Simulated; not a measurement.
Values are calculated unless marked as measured or tabulated.
Species: the gallium ion Ga23+. Configuration: [He] 2s2 2p4.

Code: a radial shooting solver on a logarithmic mesh with Libxc functionals. Model: Dirac Kohn-Sham, BLYP, spin-unpolarised, spherical densities, finite nucleus; open shells fill j = l - 1/2 first; Fermi nuclear charge, rms radius 3.9973 fm.

Energy parts (eV):
total: -41694.063
kinetic: 42716.362
electron-nucleus: -88834.295
Hartree: 5552.562
exchange-correlation: -1128.692

Orbitals (lengths in bohr, moments of r in powers of bohr; <r^-3> diverges for s and p1/2; r(90%) holds 90 % of the orbital's charge):
| orbital | occ. | eigenvalue (eV) | <r^-3> | <r^4> | r(90%) |
|---|---|---|---|---|---|
| 1s1/2 | 2 | -11463.92 | - | 0.00002565 | 0.0866 |
| 2s1/2 | 2 | -2342.878 | - | 0.004411 | 0.321 |
| 2p1/2 | 2 | -2227.889 | - | 0.002937 | 0.290 |
| 2p3/2 | 2 | -2197.038 | 951.9 | 0.003106 | 0.294 |

The highest occupied level is 2p3/2 at -2197.0 eV. The density falls to 0.001 e/bohr^3 at r = 0.71 bohr. For comparison, the ionisation energy in NIST's Atomic Spectra Database is 2258 eV (semi-empirical). In exact Kohn-Sham theory the highest level is minus the ionisation energy, but local and semilocal functionals leave it too shallow, through self-interaction and a potential that decays too fast; potentials with the right tail come closer.

Beside tabulated values, note that spin-unpolarised runs miss the spin-polarisation part of the exchange energy of open shells.

Time and hardware: the calculation behind this needed 0.03 s (wall time) on one thread (processor not recorded).
